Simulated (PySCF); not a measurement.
**Electric field gradients and quadrupole coupling constants**

Species: Ga(NH2Me)Et3, C7H20GaN.
Structure used (PBE0-D3(BJ)/def2-SVP), in Å, numbered top down from 1:
```
atom  x, y, z in Å
Ga1   -0.0490   -0.0758   -0.3616
N2    -0.0795   -0.0194    1.8003
C3     0.5446   -1.1656    2.4555
H4    -1.0568    0.0733    2.0773
H5     0.3771    0.8518    2.0709
H6     0.5185   -1.1028    3.5556
H7     0.0311   -2.0840    2.1402
H8     1.5906   -1.2416    2.1294
C9     1.9313   -0.1002   -0.6728
C10    2.3054    0.1778   -2.1281
H11    2.3520   -1.0728   -0.3604
H12    2.4081    0.6567   -0.0218
H13    3.3956    0.1767   -2.3031
H14    1.8732   -0.5733   -2.8105
H15    1.9289    1.1588   -2.4639
C16   -0.9721    1.6712   -0.7055
C17   -0.2247    2.8985   -0.1903
H18   -1.9960    1.6434   -0.2894
H19   -1.1151    1.7588   -1.7976
H20   -0.7371    3.8502   -0.4174
H21   -0.0920    2.8790    0.9071
H22    0.7876    2.9682   -0.6219
C23   -1.1123   -1.7471   -0.6600
C24   -2.4589   -1.7844    0.0580
H25   -0.5095   -2.6330   -0.3911
H26   -1.2761   -1.8351   -1.7491
H27   -3.0513   -2.6878   -0.1712
H28   -2.3469   -1.7672    1.1579
H29   -3.0862   -0.9165   -0.2057
```

Field gradients from the PBE0/pcSseg-1 (pcSseg-2 on Ga) density (PySCF, non-relativistic), principal values in atomic units, ordered |Vxx| ≤ |Vyy| ≤ |Vzz|:

| atom | Vxx | Vyy | Vzz |
| --- | --- | --- | --- |
| Ga1 | -1.2719 | -1.3656 | 2.6375 |
| N2 | 0.3242 | 0.4745 | -0.7986 |

Problem. Find the asymmetry η = (Vxx − Vyy)/Vzz and the couplings χ = eQV/h (234.96 MHz × Q in barn × V in au), with Q(69Ga) = 0.171 b, Q(14N) = 0.02044 b.

Solution. 
| atom | environment | nucleus | η | χzz (MHz) | χxx (MHz) | χyy (MHz) |
| --- | --- | --- | --- | --- | --- | --- |
| Ga1 | gallium bonded to 3 C and N | 69Ga | 0.04 | 106.0 | -51.1 | -54.9 |
| N2 | nitrogen bonded to C, Ga and 2 H | 14N | 0.19 | -3.836 | 1.557 | 2.279 |

The gradient is axial or nearly so (η below 0.05) at Ga1. The tensor is traceless: Vxx + Vyy + Vzz = 0.

Problem. What is Vzz at N2 in SI units (1 au = 9.71736 × 10²¹ V/m²)?

Solution. -0.7986 au = -7.761 × 10²¹ V/m².

Problem. And the gradient at the other heavy atoms, for which no coupling is worked out here?

Solution. 
```tsv
atom	environment	Vzz (au)	η
C3	carbon bonded to N and 3 H	0.295	0.12
C9	carbon bonded to C, Ga and 2 H	-0.171	0.34
C10	carbon bonded to C and 3 H	0.035	0.04
C16	carbon bonded to C, Ga and 2 H	-0.181	0.38
C17	carbon bonded to C and 3 H	-0.031	0.79
C23	carbon bonded to C, Ga and 2 H	-0.175	0.43
C24	carbon bonded to C and 3 H	-0.029	0.86
```

Were the hydrogens deuterons (Q(2H) = 0.00286 b), χzz would run from 190 kHz (H6) to 250 kHz (H5 and H4).

Isolated species at its PBE0-D3(BJ)/def2-SVP geometry (one conformer only). The calculation is non-relativistic, for gallium too. With so small a basis the couplings can be 20 % off.

The PBE0/pcSseg-1 Ga:pcSseg-2 NMR shielding run behind this (29 atoms in its input) took 92 s (wall time) on 2 threads of Intel Xeon Platinum 8259CL, with a peak memory of 2.3 GiB. The host was shared with other jobs.
